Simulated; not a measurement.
Input (B2PLYP/def2-TZVPD):

Input:
```yaml
crystal:
  periodic: [false, false, false]
  atoms:
    - {symbol: F, position_ang: [1.35220294, 0.02690012, -0.15770586]}
    - {symbol: S, position_ang: [-0.03514699, -0.03522348, 0.44455899]}
    - {symbol: F, position_ang: [-0.65725713, 1.17090359, -0.22593232]}
    - {symbol: F, position_ang: [-0.63246229, -1.13518419, -0.40668892]}
basis:
  gaussian:
    orbitals: def2-TZVPD
hamiltonian:
  xc: {name: B2PLYP}
total_charge: 2
magnetization: {spin_polarized: true, initial_magnetization: 1}
correlation: {electrons: outside_noble_gas}
```

End of the output:

```
WARN dft: RAYON_NUM_THREADS=1 ignored (pool sized by the plan → 1); use --threads N
Functional definition: B2PLYP
integrals: 0.24 GiB planned
1066 factors; integrals over basis functions are off by at most 1.2e-3 eV
mean field: 0.97 GiB planned
mean field evaluation 1: about -18924.3416 eV, gradient 7.7e1 eV
mean field evaluation 2: about -18924.4951 eV, gradient 7.7e1 eV
mean field evaluation 4: about -18941.4826 eV, gradient 5.7e0 eV
mean field evaluation 8: about -18941.6949 eV, gradient 6.6e-1 eV
mean field evaluation 16: about -18941.7009 eV, gradient 1.8e-3 eV
mean field evaluation 32: about -18937.5198 eV, gradient 4.1e0 eV
mean field -18941.70089343 eV, -696.0946686876 hartree, gradient 9.4e-6 eV, S^2 0.770794; 0 other end points of the search recorded, 0 dependent functions left out
8 core orbitals not correlated
reference -18941.70099706 eV, -696.0946724958 hartree; 13, 12 occupied and 145, 146 virtual orbitals, 1066 factors
second order -30.44087022 eV of doubles, -0.00000000 eV of singles
Total energy: -18949.92003202 eV, -696.3967164595 hartree
```
